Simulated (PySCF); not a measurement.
**Removing an electron from `C=C(C)CCB(C)C`**

C7H15B.
Structure used (PBE0-D3(BJ)/def2-SVP), in Å, numbered top down from 1:
```
atom  x, y, z in Å
C1     2.984   -0.896    0.461
C2     1.858   -0.298    0.052
C3     1.467    1.066    0.538
C4     0.915   -0.967   -0.914
C5    -0.493   -1.169   -0.343
B6    -1.475    0.061   -0.234
C7    -2.499    0.106    0.963
C8    -1.534    1.187   -1.334
H9     3.669   -0.407    1.159
H10    3.259   -1.893    0.107
H11    0.523    1.032    1.109
H12    2.234    1.502    1.192
H13    1.297    1.754   -0.307
H14    0.853   -0.351   -1.830
H15    1.349   -1.932   -1.221
H16   -1.057   -1.834   -1.033
H17   -0.437   -1.734    0.604
H18   -2.869   -0.895    1.239
H19   -3.353    0.786    0.822
H20   -1.941    0.463    1.850
H21   -1.584    2.186   -0.870
H22   -0.728    1.184   -2.082
H23   -2.495    1.074   -1.869
```

Level: wB97X-D/def2-SVPD (PySCF). Frontier orbitals with their largest atomic shares (Löwdin; up to four atoms above 4 %):

```tsv
orbital	ε (eV)	main atoms
HOMO−3	-11.15	C4 20 %, C2 18 %, C1 11 %, C5 10 %
HOMO−2	-10.49	B6 23 %, C8 22 %, C7 22 %, C5 7 %
HOMO−1	-10.10	C5 28 %, B6 22 %, C4 10 %, C7 8 %
HOMO	-8.87	?
LUMO	1.62	B6 35 %, C8 11 %, C7 10 %, C5 9 %
LUMO+1	1.85	B6 38 %, H16 6 %, H23 6 %, C7 5 %
LUMO+2	2.35	C2 24 %, C1 20 %, B6 7 %, H10 5 %
```

Problem. What vertical ionisation energy does ΔSCF give, and how far is −ε(HOMO) from it?

Solution. ΔSCF: 9.04 eV (872 kJ/mol; threshold wavelength 137 nm); ⟨S²⟩ of the doublet left behind is 0.753, against 0.75 for a pure doublet. −ε(HOMO) is 8.87 eV, 0.17 eV below it. In exact Kohn–Sham theory the two would be equal; wB97X-D (range-separated hybrid) comes within 0.17 eV of that here. Holes in the HOMO−1 and HOMO−2 were tried too where these lie within 1.2 eV of the HOMO; the lowest converged state counts.

Problem. On which atoms does the HOMO lie?

Solution. C1 (terminal =CH2 carbon) 38 %, C2 (fully substituted alkene carbon) 32 %, C3 (allylic carbon) 6 %, C4 (allylic carbon) 6 %, so no atom holds as much as 40 %. The HOMO−1 lies 1.23 eV lower.

Problem. How many of the 10 lowest singlet excitations (vertical TDDFT, same level) lie below the ionisation energy?

Solution. All 10; they run from 6.42 to 8.37 eV.

Problem. What total energies stand behind the ΔSCF value?

Solution. E(N) = -300.32494 Eh and E(N − 1) = -299.99271 Eh at the same geometry, 0.33223 Eh apart.

Problem. With α = 100.5 au, estimate the like-pair dispersion coefficient by London's formula C6 = (3/4)α²I.

Solution. I = 0.3322 Eh, so C6 ≈ 2520 au, a rough estimate.

Isolated species at its PBE0-D3(BJ)/def2-SVP geometry (one conformer only).

Note: wB97X-D ran without an empirical dispersion term, which enters the total energy and its gradient alone.

The TDDFT wB97X-D/def2-SVPD run behind this (23 atoms in its input) took 7.9 min on one thread of Intel Xeon at 2.5 GHz, with a peak memory of 1.3 GiB. The host was shared with other jobs, which can slow a run.
